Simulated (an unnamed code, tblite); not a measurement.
Spin states of Mn(nacnacMe)2 (C₁₄H₂₆MnN₄), formally d⁵, each relaxed with PBE-D4/def2-SVP in the unnamed code. Electronic energies in the gas phase.

The xTB rows come from tblite. Correlated methods freeze 23 core orbitals; core or outer-core shells of Mn are correlated, in sets that lack core-valence functions. The rows differ in basis, and correlated rows in double-zeta sets carry the largest basis error. Single mean-field runs in def2-TZVP are fitted with def2-universal-jkfit.

Quartet geometry (D2 within 0.1 Å):

Cartesian coordinates in Å:
```
Mn -0.0002 -0.0003 0.0019
N 0.7703 1.1540 1.3591
C -0.1635 1.6299 2.3703
C 2.0660 1.5287 1.4353
C 2.5276 2.3762 2.6008
C 3.0176 1.1882 0.4483
C 2.8281 0.3988 -0.7077
C 4.0116 0.1970 -1.6287
N 1.6519 -0.1992 -0.9975
C 1.5709 -1.0748 -2.1583
H 0.0673 1.2456 3.3911
H -1.1856 1.2924 2.1115
H -0.1828 2.7403 2.4352
H 2.0031 3.3556 2.6306
H 2.3238 1.8837 3.5755
H 3.6129 2.5757 2.5405
H 4.0303 1.5868 0.5983
H 4.8891 0.7700 -1.2776
H 3.7858 0.5194 -2.6675
H 4.3070 -0.8726 -1.6912
H 2.3155 -1.9003 -2.1148
H 1.7332 -0.5369 -3.1214
H 0.5646 -1.5345 -2.2000
N -1.2901 0.2010 -1.4345
C -0.8745 1.0772 -2.5209
C -2.5003 -0.3959 -1.4997
C -3.3648 -0.1925 -2.7248
C -3.0180 -1.1868 -0.4498
C -2.3943 -1.5297 0.7704
C -3.1749 -2.3786 1.7501
N -1.1321 -1.1563 1.0745
C -0.5322 -1.6350 2.3121
H -0.7494 0.5399 -3.4898
H 0.1004 1.5366 -2.2675
H -1.5994 1.9029 -2.6956
H -3.6287 0.8774 -2.8694
H -2.8469 -0.5141 -3.6534
H -4.3067 -0.7651 -2.6447
H -4.0306 -1.5848 -0.6013
H -4.1961 -2.5766 1.3769
H -3.2624 -1.8881 2.7430
H -2.6823 -3.3588 1.9288
H -0.5326 -2.7456 2.3773
H -1.0495 -1.2527 3.2228
H 0.5211 -1.2977 2.3621
```

Sextet geometry:

```xyz
45

Mn   -0.0092   -0.0109    0.0077
N    -1.5418    0.0224   -1.3717
C    -1.5264   -1.0020   -2.4031
C    -2.5249    0.9311   -1.3558
C    -3.6048    0.8699   -2.4193
C    -2.6398    1.9711   -0.3954
C    -1.8141    2.2954    0.7140
C    -2.2366    3.4920    1.5449
N    -0.7093    1.6212    1.0562
C     0.0607    2.0437    2.2146
H    -2.4291   -1.6570   -2.3814
H    -0.6438   -1.6569   -2.2566
H    -1.4579   -0.5826   -3.4345
H    -3.1712    0.9624   -3.4377
H    -4.1370   -0.1048   -2.3954
H    -4.3514    1.6738   -2.2878
H    -3.5081    2.6299   -0.5314
H    -3.1601    3.9544    1.1523
H    -1.4417    4.2677    1.5646
H    -2.4156    3.2036    2.6025
H    -0.5235    2.0074    3.1642
H     0.4574    3.0820    2.1204
H     0.9329    1.3709    2.3409
N     1.9267    0.1086   -0.6944
C     2.2577    1.2515   -1.5296
C     2.8677   -0.8008   -0.4132
C     4.2648   -0.6166   -0.9744
C     2.6546   -1.9520    0.3913
C     1.4839   -2.4092    1.0528
C     1.6098   -3.7039    1.8330
N     0.3036   -1.7775    1.0236
C    -0.8315   -2.3427    1.7347
H     3.0644    1.8892   -1.0974
H     1.3608    1.8929   -1.6461
H     2.5907    0.9618   -2.5542
H     4.2496   -0.5753   -2.0843
H     4.7107    0.3421   -0.6338
H     4.9379   -1.4378   -0.6688
H     3.5371   -2.5930    0.5212
H     2.6355   -4.1115    1.7819
H     0.9109   -4.4754    1.4451
H     1.3477   -3.5564    2.9022
H    -0.6618   -2.4234    2.8344
H    -1.1079   -3.3622    1.3762
H    -1.7176   -1.6929    1.5873
```

Run but left out: HF/STO-3G (quartet: ⟨S²⟩ 5.03, where a pure state has 3.75).

Only these spin states were relaxed.

Second-order perturbation terms are unreliable where d shells bring near-degenerate states, and here MP2/def2-SVP lies more than 0.4 eV from the median of the functionals without such a term.

Question: Estimate which spin state lies lowest at each of these levels, and by how much: GFN1-xTB; GFN2-xTB; HF/def2-SVP; PBE-D4/def2-TZVP; BLYP-D4/def2-TZVP; r2SCAN-D4/def2-TZVP; PBE0-D4/def2-TZVP; BHLYP-D4/def2-TZVP; ωB97M-V/def2-TZVP; RPA@PBE/def2-SVP; MP2/def2-SVP.

Answer: 
| level | sextet − quartet (kJ/mol) | lowest of these | remarks |
| --- | --- | --- | --- |
| GFN1-xTB | 168.4 | quartet | – |
| GFN2-xTB | 128.4 | quartet | – |
| HF/def2-SVP | -341.4 | sextet | – |
| PBE-D4/def2-TZVP | 2.3 | quartet | spin-contaminated (⟨S²⟩ 3.88) (quartet) |
| BLYP-D4/def2-TZVP | 7.1 | quartet | – |
| r2SCAN-D4/def2-TZVP | -44.6 | sextet | spin-contaminated (⟨S²⟩ 3.96) (quartet) |
| PBE0-D4/def2-TZVP | -91.5 | sextet | spin-contaminated (⟨S²⟩ 3.90) (quartet) |
| BHLYP-D4/def2-TZVP | -158.0 | sextet | – |
| ωB97M-V/def2-TZVP | -99.1 | sextet | – |
| RPA@PBE/def2-SVP | -94.9 | sextet | spin-contaminated (⟨S²⟩ 3.89) (quartet) |
| MP2/def2-SVP | -210.6 | sextet | – |

Change of the sextet − quartet gap on mixing in exact exchange, in kJ/mol: PBE to PBE0 (25 % exact exchange) -93.7; BLYP to BHLYP (50 % exact exchange) -165.1. The xTB methods have no term that favours high spin, so they put low spin too low.

```csv
state,donor atoms,mean metal–ligand distance (Å),range (Å),Mulliken spin on the metal (PBE0)
quartet,4,1.941,1.94–1.94,3.32
sextet,4,2.062,2.06–2.06,4.93
```

⟨S²⟩ at PBE0-D4/def2-TZVP: quartet 3.90 (pure 3.75).

Time and hardware: timed runs behind this (inputs of 45 atoms), on AMD EPYC 7R13, plus one NVIDIA H100 GPU for 18 of the runs. For example: PBE-D4/def2-TZVP single point in the unnamed code (2 runs), 6 to 10 s each on one NVIDIA H100 GPU, with 2 threads; BLYP-D4/def2-TZVP single point in the unnamed code (2 runs), 7 to 11 s each on one NVIDIA H100 GPU, with 2 threads; r2SCAN-D4/def2-TZVP single point in the unnamed code (2 runs), 8.5 to 11 s each on one NVIDIA H100 GPU, with 2 threads; BHLYP-D4/def2-TZVP single point in the unnamed code (2 runs), 10 to 11 s each on one NVIDIA H100 GPU, with 2 threads; PBE-D4/def2-SVP relaxation in the unnamed code (2 runs), 20 to 51 s each on one NVIDIA H100 GPU, with 2 threads. Each time covers all that its run computed. The hosts and some GPUs were shared, and the unnamed code was a development build.
